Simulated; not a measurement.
Program: an electronic-structure code.

input.yaml

```yaml
crystal:
  periodic: [false, false, false]
  atoms:
    - { symbol: Ti, position_ang: [-0.107901, 0.007464, 0.103203] }
    - { symbol: Cl, position_ang: [0.072972, 0.268824, 2.302944] }
    - { symbol: F, position_ang: [1.493195, -0.222974, -0.577769] }
    - { symbol: O, position_ang: [-0.862736, 1.445394, -0.631498] }
    - { symbol: H, position_ang: [-1.791584, 1.582312, -0.8921] }
    - { symbol: O, position_ang: [-1.124371, -1.410029, -0.22555] }
    - { symbol: H, position_ang: [0.042099, 0.107464, 0.103203] }
basis:
  gaussian: { orbitals: def2-SVP }
hamiltonian:
  xc: pbe
md:
  timestep: 0.25
  n_steps: 25
  ensemble: nve
  temperature: 400.0
  initial_velocities: maxwell_boltzmann
  seed: 140553
```

Launched with:

```bash
$ dft run input.yaml --threads 2 --pin off --max-ram 3072MiB --backend cpu --events-out ev --progress --plain --runs-dir out
```

Problem. What happens when this is run, and what is wrong with the input?

Solution. The last atom was typed 0.18 Å from the first. The program accepted the input, but its numbers aren't properties of this system. The calculation hadn't finished when its time ran out.

```
md step     0: t =     0.00 fs  T =   400.0 K  F+E_penalty+E_count = -41773.15783478 eV  E_kin = 0.258520 eV  conserved = -41772.89931478 eV  (71 SCF iters)
md step     1: t =     0.25 fs  T = 4777677.4 K  F+E_penalty+E_count = -42453.60168778 eV  E_kin = 3087.812855 eV  conserved = -39365.78883244 eV  (68 SCF iters)
md step     2: t =     0.50 fs  T = 4775144.9 K  F+E_penalty+E_count = -42452.06331296 eV  E_kin = 3086.176150 eV  conserved = -39365.88716277 eV  (79 SCF iters)
md step     3: t =     0.75 fs  T = 4774698.3 K  F+E_penalty+E_count = -42451.86816294 eV  E_kin = 3085.887506 eV  conserved = -39365.98065705 eV  (100 SCF iters)
md step     4: t =     1.00 fs  T = 4774485.5 K  F+E_penalty+E_count = -42451.73103434 eV  E_kin = 3085.749983 eV  conserved = -39365.98105143 eV  (55 SCF iters)
md step     5: t =     1.25 fs  T = 4774204.2 K  F+E_penalty+E_count = -42451.54980527 eV  E_kin = 3085.568128 eV  conserved = -39365.98167713 eV  (58 SCF iters)
md step     6: t =     1.50 fs  T = 4773843.6 K  F+E_penalty+E_count = -42451.31745977 eV  E_kin = 3085.335119 eV  conserved = -39365.98234048 eV  (58 SCF iters)
md step     7: t =     1.75 fs  T = 4773391.6 K  F+E_penalty+E_count = -42451.02622547 eV  E_kin = 3085.042971 eV  conserved = -39365.98325412 eV  (60 SCF iters)
md step     8: t =     2.00 fs  T = 4772832.3 K  F+E_penalty+E_count = -42450.66586046 eV  E_kin = 3084.681504 eV  conserved = -39365.98435683 eV  (77 SCF iters)
md step     9: t =     2.25 fs  T = 4772150.3 K  F+E_penalty+E_count = -42450.23626037 eV  E_kin = 3084.240699 eV  conserved = -39365.99556144 eV  (206 SCF iters)
md step    10: t =     2.50 fs  T = 4771324.9 K  F+E_penalty+E_count = -42449.70356941 eV  E_kin = 3083.707267 eV  conserved = -39365.99630259 eV  (70 SCF iters)
md step    11: t =     2.75 fs  T = 4770338.9 K  F+E_penalty+E_count = -42449.06673791 eV  E_kin = 3083.070002 eV  conserved = -39365.99673609 eV  (78 SCF iters)
md step    12: t =     3.00 fs  T = 4769189.8 K  F+E_penalty+E_count = -42448.32400335 eV  E_kin = 3082.327313 eV  conserved = -39365.99668987 eV  (59 SCF iters)
md step    13: t =     3.25 fs  T = 4767885.2 K  F+E_penalty+E_count = -42447.48032754 eV  E_kin = 3081.484205 eV  conserved = -39365.99612214 eV  (70 SCF iters)
md step    14: t =     3.50 fs  T = 4766444.6 K  F+E_penalty+E_count = -42446.54817299 eV  E_kin = 3080.553140 eV  conserved = -39365.99503341 eV  (51 SCF iters)
md step    15: t =     3.75 fs  T = 4764899.0 K  F+E_penalty+E_count = -42445.54762562 eV  E_kin = 3079.554205 eV  conserved = -39365.99342026 eV  (62 SCF iters)
md step    16: t =     4.00 fs  T = 4763291.1 K  F+E_penalty+E_count = -42444.50633974 eV  E_kin = 3078.515018 eV  conserved = -39365.99132145 eV  (63 SCF iters)
md step    17: t =     4.25 fs  T = 4761674.3 K  F+E_penalty+E_count = -42443.45890462 eV  E_kin = 3077.470075 eV  conserved = -39365.98882999 eV  (51 SCF iters)
md step    18: t =     4.50 fs  T = 4760110.3 K  F+E_penalty+E_count = -42442.44537643 eV  E_kin = 3076.459278 eV  conserved = -39365.98609820 eV  (51 SCF iters)
md step    19: t =     4.75 fs  T = 4758665.7 K  F+E_penalty+E_count = -42441.50894250 eV  E_kin = 3075.525610 eV  conserved = -39365.98333242 eV  (482 SCF iters)
md step    20: t =     5.00 fs  T = 4757406.8 K  F+E_penalty+E_count = -42440.69277314 eV  E_kin = 3074.711984 eV  conserved = -39365.98078907 eV  (61 SCF iters)
md step    21: t =     5.25 fs  T = 4756394.1 K  F+E_penalty+E_count = -42440.03620718 eV  E_kin = 3074.057471 eV  conserved = -39365.97873613 eV  (62 SCF iters)
md step    22: t =     5.50 fs  T = 4755676.0 K  F+E_penalty+E_count = -42439.57078380 eV  E_kin = 3073.593372 eV  conserved = -39365.97741133 eV  (61 SCF iters)
md step    23: t =     5.75 fs  T = 4755283.6 K  F+E_penalty+E_count = -42439.31674256 eV  E_kin = 3073.339765 eV  conserved = -39365.97697794 eV  (62 SCF iters)
md step    24: t =     6.00 fs  T = 4755226.9 K  F+E_penalty+E_count = -42439.28063389 eV  E_kin = 3073.303144 eV  conserved = -39365.97748939 eV  (61 SCF iters)
Error: SIGTERM received: run cancelled behind 578 evaluations of the mean field
```

The PBE/def2-SVP dynamics run behind this (7 atoms in its input) was stopped at its time limit after 90 s of wall time on 2 threads of Arm Neoverse V2, with a peak memory of 0.2 GiB. The host was shared, so the time is rough. The program was a development build.
